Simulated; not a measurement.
Pulling on the O5–H6 bond in AlFH4O (SMILES O.[F][AlH2]) (multiplicity 1 held, fragments rigid). Energies count from the point at 0.970 Å.
Geometry at that point (charge 0, multiplicity 1):
```xyz
7

Al     0.4708    -0.5505    -0.0393
H      0.8584    -1.3291     1.2753
H      1.4978    -0.3163    -1.2250
F     -1.1562    -0.6343    -0.4752
O      0.2374     1.3678     0.5377
H     -0.7060     1.5620     0.4252
H      0.7352     2.0061     0.0100
```

U- levels take the lowest unrestricted solution at each point, which mixes spins at long bonds. Active spaces are followed from a long bond inwards. Levels need not reach the same state.

Frozen-core correlation.

The values were computed with an electronic-structure code (Gaussian orbitals). Each number belongs to the level named beside it.

U-PBE/cc-pV(T+d)Z gives 113.89 kcal/mol for the energy at R = 3.103 Å.

Q: How do the other levels lie against it? Give each less PBE: U-r2SCAN/cc-pV(T+d)Z, U-B3LYP/cc-pV(T+d)Z, U-wB97X-V/cc-pV(T+d)Z, SC-NEVPT2 on CASSCF(4,3)/cc-pV(T+d)Z, FIC-MRCISD+Q on CASSCF(4,3)/cc-pV(T+d)Z.

A: U-r2SCAN/cc-pV(T+d)Z 5.15; U-B3LYP/cc-pV(T+d)Z 8.84; U-wB97X-V/cc-pV(T+d)Z 15.85; SC-NEVPT2 on CASSCF(4,3)/cc-pV(T+d)Z 18.69; FIC-MRCISD+Q on CASSCF(4,3)/cc-pV(T+d)Z 16.22 kcal/mol. 5 of 5 lie above PBE; the widest gap is to SC-NEVPT2 on CASSCF(4,3)/cc-pV(T+d)Z.

Doubts at one or more of the structures used: a spin-contaminated determinant (U-PBE/cc-pV(T+d)Z, U-r2SCAN/cc-pV(T+d)Z, U-B3LYP/cc-pV(T+d)Z, U-wB97X-V/cc-pV(T+d)Z); active orbitals that take no part (SC-NEVPT2 on CASSCF(4,3)/cc-pV(T+d)Z, FIC-MRCISD+Q on CASSCF(4,3)/cc-pV(T+d)Z).

The program is a first-principles code.
